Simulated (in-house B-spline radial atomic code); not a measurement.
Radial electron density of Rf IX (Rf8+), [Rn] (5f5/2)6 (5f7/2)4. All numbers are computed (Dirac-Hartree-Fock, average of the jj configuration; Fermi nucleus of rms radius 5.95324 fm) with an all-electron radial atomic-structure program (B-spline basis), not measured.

Columns: r (bohr), 4πr²n(r) (electrons per bohr), bar.

```
0.000192    5.404 #
0.000238    7.394 ##
0.000296    10.04 ##
0.000366    13.37 ###
0.000454    17.73 ####
0.000563    23.29 #####
0.000698    30.31 ######
0.000866     39.1 ########
 0.00107     49.7 ###########
 0.00133    62.84 #############
 0.00165    78.16 #################
 0.00205     95.7 ####################
 0.00254    114.5 ########################
 0.00314    133.5 ############################
  0.0039    151.5 ################################
 0.00483    165.8 ###################################
 0.00599    174.2 #####################################
 0.00743    174.9 #####################################
 0.00921    168.4 ####################################
  0.0114    158.2 ##################################
  0.0142    150.6 ################################
  0.0175    153.3 #################################
  0.0218    169.8 ####################################
   0.027    192.8 #########################################
  0.0334      207 ############################################
  0.0414    200.2 ##########################################
  0.0514      179 ######################################
  0.0637    170.2 ####################################
   0.079    188.8 ########################################
  0.0979    207.5 ############################################
   0.121    188.5 ########################################
   0.151    146.8 ###############################
   0.187    140.2 ##############################
   0.231    157.5 #################################
   0.287    138.6 #############################
   0.356    87.74 ###################
   0.441    60.51 #############
   0.547    58.38 ############
   0.678    50.35 ###########
    0.84    35.02 #######
    1.04    22.66 #####
    1.29    13.18 ###
     1.6    5.704 #
    1.98    1.589 
    2.46   0.2388 
    3.05  0.01756 
    3.78 0.0005247 
    4.69 4.928e-06
```

On this grid the curve has 4 maxima, near 0.00743, 0.0334, 0.0979, 0.231 bohr.

The 5f5/2 radial function P(r) = rR(r), positive near the nucleus, with its small component Q(r) (sign convention: Q ≈ (P' + κP/r)/2c):

```csv
r (bohr),P,Q
0.0142,0.00138,0.001923
0.0218,0.005734,0.005417
0.0334,0.02209,0.01368
0.0514,0.07664,0.02984
0.079,0.22,0.0514
0.121,0.4748,0.06196
0.187,0.6634,0.03864
0.287,0.3262,-0.008377
0.441,-0.5981,-0.03343
0.678,-1.21,-0.02114
1.04,-0.91,-0.004733
1.6,-0.3244,0.0002574
2.46,-0.04513,0.0002027
3.78,-0.001453,1.023e-05
```

Timing: the run behind this needed 1.2 s of wall time on one thread (processor not recorded).
